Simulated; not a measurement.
Two structures of CH₇FSi₂, singlet, reached by relaxing down either side of one saddle point (PBE0-D4/def2-TZVP). Energies are electronic, without zero-point energy. Program: an electronic-structure code. Basis: def2-TZVPP and def2-QZVPP. Cores are frozen in the correlated methods. Extrapolation: Hartree–Fock as exp(−7.88 √X), correlation as X^−2.97. First:

```
11
angstrom
Si -0.7435 -0.3857 -0.2409
Si 1.2550 0.2332 -1.2966
F 2.4998 -0.4546 -0.5409
H 1.4701 1.7053 -1.2446
H 1.2996 -0.1984 -2.7192
H -0.9403 -1.8541 -0.3984
H -1.8486 0.3003 -0.9713
C -0.7478 0.0908 1.5728
H 0.0718 -0.4012 2.1006
H -0.6299 1.1698 1.6919
H -1.6862 -0.2052 2.0466
```

Second:

| atom | x (Å) | y (Å) | z (Å) |
| --- | --- | --- | --- |
| Si1 | -0.6524 | -0.9010 | -0.0593 |
| Si2 | 1.1696 | 1.3760 | -1.5347 |
| F3 | 0.8207 | -0.6126 | -0.7489 |
| H4 | 2.5277 | 1.3228 | -0.8531 |
| H5 | 1.6793 | 0.7095 | -2.8015 |
| H6 | -0.6258 | -2.3587 | 0.2004 |
| H7 | -1.6563 | -0.5626 | -1.0901 |
| C8 | -0.7890 | 0.1039 | 1.4818 |
| H9 | 0.0289 | -0.1211 | 2.1698 |
| H10 | -0.7709 | 1.1702 | 1.2487 |
| H11 | -1.7319 | -0.1264 | 1.9869 |

Task: Which bonds change from the first to the second?

Result: CH₇FSi₂ ([CH3][SiH2][SiH2][F]) → CH₅FSi ([CH3][SiH2][F]) + SiH₂; bonds formed: Si1–F3; bonds broken: Si1–Si2, Si2–F3.

Task: Give the saddle point's structure and its height above each. (To be estimated.)

Result: The calculation gives: 52.91 kcal/mol above the first and 8.12 kcal/mol above the second (CCSD(T) at an estimated basis limit (MP2 extrapolated from triple and quadruple zeta, plus CCSD(T) − MP2 in triple zeta)).
```tsv
atom	x (Å)	y (Å)	z (Å)
Si1	-0.5821	-0.6707	-0.1870
Si2	1.0873	0.8690	-1.2888
F3	1.1043	-0.9423	-0.8536
H4	2.3944	1.2705	-0.6660
H5	1.4770	0.7638	-2.7349
H6	-0.6198	-2.1310	0.1216
H7	-1.6444	-0.4591	-1.2005
C8	-0.7797	0.2022	1.4467
H9	0.1683	0.1977	1.9915
H10	-1.0933	1.2375	1.3152
H11	-1.5120	-0.3376	2.0557
```

The T1 diagnostic stays at or below 0.013.

Losses and insertions of silylenes and their heavier kin drive the gas-phase chemistry of silicon and germanium vapour deposition.

Labels in which every atom is bracketed show which atoms are joined, not bond orders.

For scale, one of the runs: CCSD(T)/def2-TZVPP, 244 basis functions, launched by `dft run in.yaml --threads 4 --pin off --events-out ev --progress --plain --max-ram 9574MiB`. Hardware: 4 CPU threads of an Arm Neoverse V2, shared host. Wall time 82 s; peak host memory 4.6 GiB.
